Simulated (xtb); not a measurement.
xtb input (GFN1-xTB):

```bash
xtb mol.xyz --gfn 1 --sp --chrg 0 --uhf 0
```
mol.xyz:
```
3

F     -1.46765236    -0.29091169     0.03213502
C     -0.59791644     0.67053518    -0.01923397
Cl     0.98802176    -0.08264740    -0.01022420
```

Output:

```
           -------------------------------------------------
          |                Calculation Setup                |
           -------------------------------------------------

           -------------------------------------------------
          |                 G F N 1 - x T B                 |
           -------------------------------------------------

        Reference                      10.1021/acs.jctc.7b00118
      * Hamiltonian:
        H0-scaling (s, p, d)           1.850000    2.250000    2.000000
        zeta-weighting                 0.000000
      * Dispersion:
        s8                             2.400000
        a1                             0.630000
        a2                             5.000000
        s9                             0.000000
      * Repulsion:
        kExp                           1.500000
        rExp                           1.000000
      * Coulomb:
        alpha                          2.000000
        third order                    atomic
        anisotropic                    false
      * Halogen bond correction:
        rad-scale                      1.300000
        damping                        0.440000

          ...................................................
          :                      SETUP                      :
          :.................................................:
          :  # basis functions                  18          :
          :  # atomic orbitals                  17          :
          :  # shells                            7          :
          :  # electrons                        18          :
          :  # halogen bonds                     0          :
          :  max. iterations                   250          :
          :  Hamiltonian                  GFN1-xTB          :
          :  restarted?                      false          :
          :  GBSA solvation                  false          :
          :  PC potential                    false          :
          :  electronic temp.          300.0000000     K    :
          :  accuracy                    1.0000000          :
          :  -> integral cutoff          0.2500000E+02      :
          :  -> integral neglect         0.1000000E-07      :
          :  -> SCF convergence          0.1000000E-05 Eh   :
          :  -> wf. convergence          0.2000000E-04 e    :
          :  Broyden damping             0.4000000          :
          :  net charge                          0          :
          :  unpaired electrons                  0          :
          ...................................................

 iter      E             dE          RMSdq      gap      omega  full diag
   1    -11.4088183 -0.114088E+02  0.360E+00    2.35       0.0  T
   2    -11.4141403 -0.532201E-02  0.236E+00    2.29       1.0  T
   3    -11.4142083 -0.680233E-04  0.932E-01    2.30       1.0  T
   4    -11.4142805 -0.722020E-04  0.210E-02    2.30       2.7  T
   5    -11.4142811 -0.617967E-06  0.415E-03    2.30      13.9  T
   6    -11.4142812 -0.488187E-07  0.172E-03    2.30      33.6  T
   7    -11.4142812 -0.175931E-08  0.479E-05    2.30    1206.3  T
   8    -11.4142812 -0.407319E-11  0.269E-07    2.30  100000.0  T

   *** convergence criteria satisfied after 8 iterations ***

         #    Occupation            Energy/Eh            Energy/eV
      -------------------------------------------------------------
         1        2.0000           -0.9254166             -25.1819
       ...           ...                  ...                  ...
         3        2.0000           -0.6524965             -17.7553
         4        2.0000           -0.6089306             -16.5698
         5        2.0000           -0.6053878             -16.4734
         6        2.0000           -0.5615565             -15.2807
         7        2.0000           -0.4915422             -13.3755
         8        2.0000           -0.4813975             -13.0995
         9        2.0000           -0.4286119             -11.6631 (HOMO)
        10                         -0.3442263              -9.3669 (LUMO)
        11                         -0.1885954              -5.1319
        12                         -0.0614615              -1.6725
        13                         -0.0556356              -1.5139
        14                         -0.0535317              -1.4567
       ...                                ...                  ...
        17                          0.1812212               4.9313
      -------------------------------------------------------------
                  HL-Gap            0.0843856 Eh            2.2962 eV
             Fermi-level           -0.3864191 Eh          -10.5150 eV

 SCC (total)                   0 d,  0 h,  0 min,  0.004 sec
 SCC setup                      ...        0 min,  0.000 sec (  2.965%)
 Dispersion                     ...        0 min,  0.000 sec (  1.303%)
 classical contributions        ...        0 min,  0.000 sec (  0.512%)
 integral evaluation            ...        0 min,  0.001 sec ( 24.921%)
 iterations                     ...        0 min,  0.001 sec ( 37.896%)
 molecular gradient             ...        0 min,  0.001 sec ( 27.625%)
 printout                       ...        0 min,  0.000 sec (  4.354%)

         :::::::::::::::::::::::::::::::::::::::::::::::::::::
         ::                     SUMMARY                     ::
         :::::::::::::::::::::::::::::::::::::::::::::::::::::
         :: total energy             -11.395099036683 Eh    ::
         :: gradient norm              0.049576881398 Eh/a0 ::
         :: HOMO-LUMO gap              2.296249728556 eV    ::
         ::.................................................::
         :: SCC energy               -11.414281174244 Eh    ::
         :: -> electrostatic           0.009007321051 Eh    ::
         :: repulsion energy           0.019667545314 Eh    ::
         :: dispersion energy         -0.000485407753 Eh    ::
         :: halogen bond corr.         0.000000000000 Eh    ::
         :: add. restraining           0.000000000000 Eh    ::
         :: total charge              -0.000000000000 e     ::
         :::::::::::::::::::::::::::::::::::::::::::::::::::::

           -------------------------------------------------
          |                Property Printout                |
           -------------------------------------------------

    * Orbital Energies and Occupations

         #    Occupation            Energy/Eh            Energy/eV
      -------------------------------------------------------------
         1        2.0000           -0.9254166             -25.1819
         2        2.0000           -0.8973736             -24.4188
         3        2.0000           -0.6524965             -17.7553
         4        2.0000           -0.6089306             -16.5698
         5        2.0000           -0.6053878             -16.4734
         6        2.0000           -0.5615565             -15.2807
         7        2.0000           -0.4915422             -13.3755
         8        2.0000           -0.4813975             -13.0995
         9        2.0000           -0.4286119             -11.6631 (HOMO)
        10                         -0.3442263              -9.3669 (LUMO)
        11                         -0.1885954              -5.1319
        12                         -0.0614615              -1.6725
        13                         -0.0556356              -1.5139
        14                         -0.0535317              -1.4567
        15                         -0.0301206              -0.8196
        16                          0.1163286               3.1655
        17                          0.1812212               4.9313
      -------------------------------------------------------------
Note: The following floating-point exceptions are signalling: IEEE_DENORMAL
normal termination of xtb
                  HL-Gap            0.0843856 Eh            2.2962 eV
             Fermi-level           -0.3864191 Eh          -10.5150 eV

  Mulliken/CM5 charges         n(s)   n(p)   n(d)
     1F    -0.17268 -0.19570   1.820  5.353  0.000
     2C     0.21763  0.23827   1.525  2.257  0.000
     3Cl   -0.04494 -0.04257   1.951  5.091  0.003

Wiberg/Mayer (AO) data.
largest (>0.10) Wiberg bond orders for each atom

 ---------------------------------------------------------------------------
     #   Z sym  total        # sym  WBO       # sym  WBO       # sym  WBO
 ---------------------------------------------------------------------------
     1   9 F    1.269 --     2 C    1.188
     2   6 C    2.482 --     3 Cl   1.294     1 F    1.188
     3  17 Cl   1.375 --     2 C    1.294
 ---------------------------------------------------------------------------

Topologies differ in total number of bonds
Writing topology from bond orders to xtbtopo.mol

 dipole moment from electron density (au)
     X       Y       Z
   0.1329  -0.1892   0.0059  total (Debye):    0.588

           -------------------------------------------------
          | TOTAL ENERGY              -11.395099036683 Eh   |
          | GRADIENT NORM               0.049576881398 Eh/α |
          | HOMO-LUMO GAP               2.296249728556 eV   |
           -------------------------------------------------

------------------------------------------------------------------------
------------------------------------------------------------------------
 total:
 SCF:
```
